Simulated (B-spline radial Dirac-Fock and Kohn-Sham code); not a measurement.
## Binding energies of Mt⁹²⁺

System: Mt⁹²⁺, [Ne] 3s2 3p5 (predicted ground configuration); nuclear rms radius 6.0196 fm (A = 277).

These are calculated numbers from a radial atomic solver; the model is Dirac-Fock ΔSCF + Breit + QED. The model has no electron correlation. Energies are counted from the vacuum level. Subshells whose hole state is unreliable or did not converge are left out.

All terms are in eV, carry their sign (relaxation lowers the binding energy) and add up to the binding energy; ⟨r⟩ is the mean radius of the orbital in the initial state.

| subshell | −ε (Koopmans) | relaxation | Gaunt | retardation | QED | binding energy | ⟨r⟩ (bohr) |
| --- | --- | --- | --- | --- | --- | --- | --- |
| K | 188258.7 | -49.47 | -975.10 | 92.75 | -478.52 | 186848.4 | 0.010 |
| L1 | 45190.9 | -10.22 | -129.54 | 10.62 | -91.30 | 44970.4 | 0.042 |
| L2 | 44229.1 | -14.86 | -208.43 | 11.94 | -17.74 | 44000.0 | 0.033 |
| M1 | 17710.0 | -1.22 | -33.49 | 3.70 | -23.29 | 17655.7 | 0.107 |
| M2,3 | 15620.0 | -1.21 | -36.67 | 7.17 | -5.33 | 15583.9 | 0.118 |

For the deepest level, K (1s), the Breit terms make up -0.472 % of the binding energy, QED -0.256 % and orbital relaxation -0.026 %.

Going to the tabulated ground configuration of the next ion removes an electron from M2,3 (3p), computed at 15583.9 eV. NIST lists 14700 ± 400 eV as the ionisation energy of this species (theoretical), -883.92 eV from the computed value. Where a p, d or f shell is open in either ion the computed value averages over both j values and all terms, while the table refers to the lowest levels; that difference holds spin-orbit splitting (largest in heavy or highly charged ions), term energies where several electrons share open shells, and correlation, and it can reach 10 % or more.
